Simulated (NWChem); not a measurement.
System: CH5NOSi2; SMILES O1C=N[Si@@H]1[SiH3]

Input file for NWChem:

```
start job
memory heap 200 mb stack 900 mb global 1100 mb
geometry units angstroms noautoz
  Si    -0.009006     2.005415     0.265103
  Si     0.102693    -0.162791    -0.625551
  N      1.117843    -1.364996     0.219265
  C     -0.015025    -1.898005     0.518665
  O     -1.125546    -1.242783     0.019167
  H     -0.113431     1.929797     1.744828
  H      1.218738     2.757419    -0.110181
  H     -1.197090     2.715526    -0.281069
  H      0.146278    -0.206884    -2.111185
  H     -0.206558    -2.793671     1.114926
end
basis spherical
  * library def2-tzvp
end
dft
  xc m06-2x
  iterations 150
  semidirect filesize 400000000
  mulliken
end
task dft energy
```

NWChem printed, in part:

```
             Northwest Computational Chemistry Package (NWChem) 7.3.0
             --------------------------------------------------------

 C1  symmetry detected

                             Geometry "geometry" -> ""
                             -------------------------

 Output coordinates in angstroms (scale by  1.889725989 to convert to a.u.)

  No.       Tag          Charge          X              Y              Z
 ---- ---------------- ---------- -------------- -------------- --------------
    1 Si                  14.0000    -0.00584086     2.01926048     0.25420859
    2 Si                  14.0000     0.08139744    -0.15250728    -0.63047933
    3 N                    7.0000     1.13330017    -1.34651685     0.18031180
    4 C                    6.0000     0.01502794    -1.88294818     0.52503994
    5 O                    8.0000    -1.11660224    -1.23473441     0.06536281
    6 H                    1.0000    -0.05346196     1.94997566     1.73715855
    7 H                    1.0000     1.20337943     2.77473742    -0.17093175
    8 H                    1.0000    -1.21699786     2.72181963    -0.24939290
    9 H                    1.0000     0.06852623    -0.20321615    -2.11648578
   10 H                    1.0000    -0.14968887    -2.77667905     1.13211750

 Effective nuclear repulsion energy (a.u.)     273.2074612075

                                 NWChem DFT Module
                                 -----------------

 Summary of "ao basis" -> "ao basis" (spherical)
 ------------------------------------------------------------------------------
       Tag                 Description            Shells   Functions and Types
 ---------------- ------------------------------  ------  ---------------------
 Si                        def2-tzvp                13       37   5s5p2d1f
 N                         def2-tzvp                11       31   5s3p2d1f
 C                         def2-tzvp                11       31   5s3p2d1f
 O                         def2-tzvp                11       31   5s3p2d1f
 H                         def2-tzvp                 4        6   3s1p

            General Information
            -------------------
          SCF calculation type: DFT
          Wavefunction type:  closed shell.
          No. of atoms     :    10
          No. of electrons :    54
           Alpha electrons :    27
            Beta electrons :    27
          Charge           :     0
          Spin multiplicity:     1
          Use of symmetry is: off; symmetry adaption is: off
          Maximum number of iterations: 150
          AO basis - number of functions:   197
                     number of shells:    79
          Convergence on energy requested:  1.00D-06
          Convergence on density requested:  1.00D-05
          Convergence on gradient requested:  5.00D-04

              XC Information
              --------------
                       M06-2X Method XC Functional
                     Hartree-Fock (Exact) Exchange  0.540
                        M06-2X Exchange Functional  1.000
                      M06-2X Correlation Potential  1.000

             Grid Information
             ----------------
          Grid used for XC integration:  medium
          Radial quadrature: Mura-Knowles
          Angular quadrature: Lebedev.
          Tag              B.-S. Rad. Rad. Pts. Rad. Cut. Ang. Pts.
          ---              ---------- --------- --------- ---------
          Si                  1.10       88          12.0       590
          N                   0.65       49          12.0       434
          C                   0.70       49          12.0       434
          O                   0.60       49          12.0       434
          H                   0.35       45          14.0       434
          Grid pruning is: on
          Number of quadrature shells:   548
          Spatial weights used:  Erf1

      Superposition of Atomic Density Guess
      -------------------------------------

 Sum of atomic energies:        -746.93705426

      Non-variational initial energy
      ------------------------------

 Total energy =    -749.106943
 1-e energy   =   -1574.656327
 2-e energy   =     552.341923
 HOMO         =      -0.314267
 LUMO         =      -0.005236

------------------------------------------------------------
EAF file 0: "./job.aoints.0" size=771227648 bytes
------------------------------------------------------------
               write      read    awrite     aread      wait
               -----      ----    ------     -----      ----
     calls:     1471         0         0         0         0
   data(b): 7.71e+08  0.00e+00  0.00e+00  0.00e+00
   time(s): 0.00e+00  0.00e+00  0.00e+00  0.00e+00  0.00e+00
rate(mb/s): 0.00e+00  0.00e+00
------------------------------------------------------------

     ---------------------------------------------
      Total Density - Mulliken Population Analysis
     ---------------------------------------------

    Atom       Charge   Shell Charges
 -----------   ------   -------------------------------------------------------
    1 Si  14    13.90   2.00  0.59  1.39  0.89  0.50  4.12  1.73  0.52  1.45  0.59  0.06  0.06  0.01
    2 Si  14    13.18   2.00  0.59  1.39  0.84  0.48  4.10  1.73  0.46  0.99  0.25  0.14  0.15  0.05
    3 N    7     7.90   0.82  1.15  0.60  0.93  0.24  1.56  1.84  0.71  0.01  0.04  0.00
    4 C    6     5.34   0.86  1.12  0.53  0.58  0.08  0.94  0.89  0.18  0.04  0.09  0.02
    5 O    8     8.70   0.79  1.18  0.60  0.98  0.26  1.95  2.16  0.75  0.00  0.02  0.00
    6 H    1     1.03   0.22  0.54  0.26  0.01
    7 H    1     1.03   0.22  0.53  0.26  0.01
    8 H    1     1.03   0.22  0.53  0.26  0.01
    9 H    1     1.05   0.23  0.54  0.28  0.01
   10 H    1     0.85   0.24  0.45  0.14  0.02

[...]
```

Level: M06-2X/def2-TZVP. The geometry was optimised at B3LYP/6-31G* (spherical d).
